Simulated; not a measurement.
Reactions of `C[O][Mg][O]C`.

Gas-phase electronic energies from the program, PBE0-D4/def2-TZVP geometries. CBS: MP2 limit from def2 TZ/QZ plus the TZ coupled-cluster correction, frozen cores. This one scheme is used for every species. DFT in def2-TZVPP. For Ge, Mg outer-core shells are correlated without core-valence functions, which leaves a few kJ/mol of doubt a bond. Scalar relativity is left out up to krypton. One conformer a species, not always the lowest.

```
                                                                         reaction  HF/CBS(def2) (eV)  ωB97M-V (eV)  CCSD(T)/CBS(def2) (eV)
                      `C[O][Mg][O]C` + `FC=C(F)F` → `C[O][Mg][F]` + `CO/C(F)=C/F`              -0.95         -0.99                   -1.01
                   `C[O][Mg][O]C` + `C[SiH](F)S` → `C[O][Mg][SH]` + `CO[SiH](C)F`              -0.88         -0.74                   -0.70
      `C[O][Mg][O]C` + `[NH]1[AlH][SiH2]1` → `C[N]1[AlH][SiH2]1` + `C[O][Mg][OH]`              -0.11         -0.25                   -0.27
                               `C[O][Mg][O]C` + `C#CC` → `CC#CC` + `C[O][Mg][OH]`              -0.69         -0.80                   -0.80
`C[O][Mg][O]C` + `C[NH][GeH]([OH])[Cl]` → `C[NH][GeH]([Cl])[O]C` + `C[O][Mg][OH]`               0.06         -0.03                   -0.02
            `C[O][Mg][O]C` + `[OH][AlH][Cl]` → `C[O][MgH]` + `C[O][Al]([OH])[Cl]`              -0.17         -0.20                   -0.11
                                   `C[O][Mg][O]C` + NH₃ → `C[O][Mg][NH2]` + CH₃OH               0.70          0.61                    0.65
                               `C[O][Mg][O]C` + `CCCN` → `CCCNC` + `C[O][Mg][OH]`              -0.13         -0.30                   -0.30
```

Largest T1 diagnostic: 0.015, for `[NH]1[AlH][SiH2]1`.

Wall-clock times of runs on species here (4 to 16 atoms): PBE0-D4/def2-TZVPP single point (22 runs), 0.46 to 6.5 s each on 2 to 4 threads, plus one NVIDIA H100 GPU for one of the runs; PBE0-D4/def2-TZVP vibrational analysis (19 runs), 7.5 s to 2.9 min each on 2 to 4 threads. They ran on various AMD EPYC, Arm Neoverse and Intel Xeon processors (where recorded). Some hosts and some GPUs were shared, so the times are rough. The program was a development build.
